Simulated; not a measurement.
Mt0.4+, 108.6 electrons, occupied as [Ne] 3s1.6 3p6 3d10 4s2 4p6 4d10 4f14 5s2 5p6 5d10 5f14 6s2 6p6 6d7 7s2 (fractional occupations, a model configuration). Calculated with a radial shooting solver on a logarithmic mesh with Libxc functionals: scalar-relativistic Kohn-Sham, PBE, spin-unpolarised, spherical densities, finite nucleus; Fermi nuclear charge, rms radius 6.02 fm (estimated from 0.836 A^(1/3) + 0.57 fm).

Unscreened Slater integrals over Kohn-Sham orbitals (cm^-1).

\begin{tabular}{lr}
integral & value \\ \hline
F0(6d,6d) & 104710 \\
F2(6d,6d) & 54693 \\
F4(6d,6d) & 36230 \\
F0(6d,7s) & 85766 \\
G2(6d,7s) & 30986 \\
F0(6d,6p) & 122940 \\
F2(6d,6p) & 58441 \\
G1(6d,6p) & 64391 \\
G3(6d,6p) & 40386 \\
F0(6d,5f) & 133070 \\
F2(6d,5f) & 37856 \\
F4(6d,5f) & 18547 \\
G1(6d,5f) & 13123 \\
G3(6d,5f) & 11574 \\
G5(6d,5f) & 9270.3 \\
F0(7s,7s) & 76236 \\
F0(7s,6p) & 93375 \\
G1(7s,6p) & 10107 \\
F0(7s,5f) & 97757 \\
G3(7s,5f) & 3953.0 \\
F0(6p,6p) & 158290 \\
F2(6p,6p) & 86708 \\
F0(6p,5f) & 185600 \\
F2(6p,5f) & 75227 \\
G2(6p,5f) & 37324 \\
G4(6p,5f) & 29505 \\
F0(5f,5f) & 259440 \\
F2(5f,5f) & 131940 \\
F4(5f,5f) & 87794 \\
F6(5f,5f) & 65168 \\
\end{tabular}

Derived for the open shells (J is the average intra-shell exchange parameter used in DFT+U). 6d: Racah B = F2/49 - 5 F4/441 = 705.4 cm^-1, C = 35 F4/441 = 2875 cm^-1, C/B = 4.08, F4/F2 = 0.662, J = (F2 + F4)/14 = 6495 cm^-1.

Time and hardware: the calculation behind this took 0.19 s of wall time on one thread of Arm Neoverse V2. The host was shared with other jobs.
